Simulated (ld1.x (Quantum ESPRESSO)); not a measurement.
## Plane-wave convergence, TM potential for francium

francium (Fr), norm-conserving Troullier–Martins (Kleinman–Bylander form), made with ld1.x (Quantum ESPRESSO) 7.5 (Wu–Cohen, fully relativistic). Core [Rn], reference 7s1 7p0. Waves: 7p (bound, empty): rc 3.50 bohr; 6d channel at 0.35 Ry: rc 3.55 bohr; 7s (bound): rc 3.85 bohr. Local part: the s channel. Core correction: Bessel-smoothed model core inside 3.20 bohr.

Open shells are filled in proportion to 2j + 1 (rel_dist='average').

The pseudo-atom Hamiltonian at the reference potential is diagonalised in spherical Bessel functions j_l(qr) that vanish at 20 bohr, with q² up to the cutoff. All-electron valence levels (Ry): 7p1/2 -0.0509, 7p3/2 -0.0366, 7s -0.1552.

Question: How do the lowest levels (Ry) of each channel move with the cutoff, and are there ghosts?

Answer:

```
cutoff (Ry)  p1/2 #1  p1/2 #2  p3/2 #1  p3/2 #2  d3/2 #1  d5/2 #1  d5/2 #2     s #1    s #2    f #1  Σ f·Δε (mRy)
          8  -0.1512   0.0143  -0.0795   0.0391  -0.0131  -0.0081   0.0673  -0.1551  0.0112  0.0796           0.1
         10  -0.3575  -0.0178  -0.0802   0.0388  -0.0131  -0.0081   0.0673  -0.1551  0.0112  0.0796           0.0
        400  -1.3915  -0.0503  -0.8507  -0.0352  -0.0131  -0.0081   0.0672  -0.1552  0.0112  0.0796           0.0
```

Result: ghost states, extra bound levels that the all-electron valence spectrum of the same l lacks: p1/2 at -18.9 eV, p3/2 at -11.6 eV (a true bound ghost makes a file unfit for plane-wave use); 10 mRy is reached at 6 Ry and 1 mRy at 6 Ry.

The cutoffs count occupied waves only; the empty 7p level needs 35 Ry at the loose tolerance.

Time and hardware: the run behind this took 1.6 s of wall time on one thread (processor not recorded).
